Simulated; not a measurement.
Values are calculated unless marked as measured or tabulated.
Problem. All-electron atom: the curium ion Cm2+ in [Hg] 5f8.5 6p5.5 (fractional occupations, a model configuration). Level of theory: scalar-relativistic Kohn-Sham, r2SCAN, spin-polarised, spherical densities, finite nucleus; open shells are filled with parallel spins first (spin-orbit coupling, left out, can overturn this in heavy ions); meta-GGA in the generalised Kohn-Sham scheme; Fermi nuclear charge, rms radius 5.8153 fm (a radial shooting solver on a logarithmic mesh with Libxc functionals). Some entries of the table are withheld. Estimate them.

orbital  occ.  eigenvalue (Ry)  r(max) (bohr)  <r> (bohr)
1s up       1        -9470.401       0.007508     0.01280
1s down     1        -9470.398       0.007508     0.01280
2s down     1        -1803.703        0.04517     0.05370
2s up       1        -1803.703        0.04517     0.05370
2p up       3        -1475.872        0.03908     0.05065
2p down     3        -1475.871        0.03908     0.05065
3s up       1        -463.4263         0.1282      0.1386
3s down     1        -463.3611         0.1281      0.1386
3p up       3        -373.0451         0.1320      0.1438
3p down     3        -372.9763         0.1320      0.1438
3d up       5        -299.3554         0.1083      0.1312
3d down     5        -299.3029         0.1082      0.1312
4s up       1        -122.2550         0.2848      0.2987
4s down     1        -122.2232         0.2849      0.2988
4p up       3        -92.68136         0.3062      0.3233
4p down     3        -92.66102         0.3063      0.3234
4d up       5        -64.50328         0.3090      0.3349
4d down     5        -64.47784         0.3090      0.3349
4f up       7        -35.35127         0.2668      0.3276
4f down     7        -35.29675         0.2669      0.3276
5s up       1        -28.41611         0.5873      0.6167
5s down     1        -28.23081         0.5860      0.6147
5p up       3        -19.16735         0.6539      0.6956
5p down     3        -18.90989         0.6520      0.6929
5d up       5         -9.76997         0.7331         (1)
5d down     5         -9.45229         0.7304         (2)
6s up       1         -5.04818          1.244       1.361
6s down     1         -4.74901          1.250       1.379
6p up       3         -2.85001          1.497       1.688
6p down   2.5         -2.63394          1.515       1.727
5f up       7         -1.29933         0.9277       1.260
5f down   1.5         -0.98752         0.9275       1.328

Solution. 
(1) 5d up <r> (bohr): 0.8095
(2) 5d down <r> (bohr): 0.8065

Cost: the run behind this took 0.31 s of wall time on one thread (processor not recorded).
